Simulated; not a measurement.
Consider the formal loss of a carbene: `C[CH](Cl)[GeH2][F]` → `[F][GeH2][CH2]Cl` + `[CH2]` (triplet).

Calculated with an electronic-structure code (gas phase, PBE0-D4/def2-TZVP geometries, no zero-point term in ΔE). CCSD(T)/CBS is the MP2 limit (def2-TZVPP, def2-QZVPP) plus CCSD(T) − MP2 in def2-TZVPP, frozen cores. This one scheme is used for every species. Functionals use def2-TZVPP. B3LYP here is the variant with VWN-RPA as its local correlation; programs differ in this. Triplets are unrestricted, without spin–orbit coupling. For Ge outer-core shells are correlated without core-valence functions, which leaves a few kJ/mol of doubt a bond. Scalar relativity is left out up to krypton. Each species was taken in one conformer, which may not be the lowest.

```json
{"level": "r2SCAN-D4", "ΔE (kJ/mol)": "428.0", "difference from CCSD(T)/CBS": "-23.8"}
{"level": "PBE0-D4", "ΔE (kJ/mol)": "446.7", "difference from CCSD(T)/CBS": "-5.1"}
{"level": "B3LYP-D4", "ΔE (kJ/mol)": "441.8", "difference from CCSD(T)/CBS": "-10.0"}
{"level": "B2PLYP", "ΔE (kJ/mol)": "438.8", "difference from CCSD(T)/CBS": "-13.0"}
{"level": "r2SCAN", "ΔE (kJ/mol)": "425.9", "difference from CCSD(T)/CBS": "-25.9"}
{"level": "PBE0", "ΔE (kJ/mol)": "439.9", "difference from CCSD(T)/CBS": "-11.9"}
{"level": "SCS-MP2/def2-TZVPP", "ΔE (kJ/mol)": "452.7", "difference from CCSD(T)/CBS": "0.9"}
{"level": "CCSD/def2-TZVPP", "ΔE (kJ/mol)": "426.6", "difference from CCSD(T)/CBS": "-25.2"}
{"level": "MP2/def2-QZVPP", "ΔE (kJ/mol)": "461.3", "difference from CCSD(T)/CBS": "9.5"}
{"level": "SCS-MP2/def2-QZVPP", "ΔE (kJ/mol)": "460.9", "difference from CCSD(T)/CBS": "9.1"}
{"level": "CCSD(T)/CBS", "ΔE (kJ/mol)": "451.8", "difference from CCSD(T)/CBS": "0"}
```

Largest T1 diagnostic among the species: 0.011.

The D4 term adds +12.7 kJ/mol with B3LYP and +6.8 kJ/mol with PBE0; it sums over pairs of atoms, weighted by their polarisabilities, and B3LYP, whose exchange is more repulsive, gets the larger term. From PBE to PBE0 (25 % exact exchange), in def2-TZVPP and without D4, ΔE moves by −8.4 kJ/mol. In def2-TZVPP, CCSD(T) changes the Hartree–Fock value by +142.4 kJ/mol (the triples alone add +12.6 kJ/mol) and MP2 changes it by +157.5 kJ/mol.

CCSD(T)/CBS has its own doubt, a few kJ/mol and more with outer-core shells, so smaller differences from it don't rank the levels.

Wall-clock times of runs on species here (3 to 11 atoms): PBE0-D4/def2-TZVP vibrational analysis, 1.9 s on 2 threads; B3LYP-D4/def2-TZVPP single point (3 runs), 0.66 to 9.6 s each on 2 to 4 threads; CCSD(T)/def2-QZVPP single point, 5.5 s on 2 threads; PBE0-D4/def2-TZVP relaxation (3 runs), 2.4 to 20 s each on 2 to 4 threads, plus one NVIDIA H100 GPU for one of the runs. They ran on AMD EPYC 7R13 or Arm Neoverse V1. The hosts and some GPUs were shared, so the times are rough. The program was a development build.
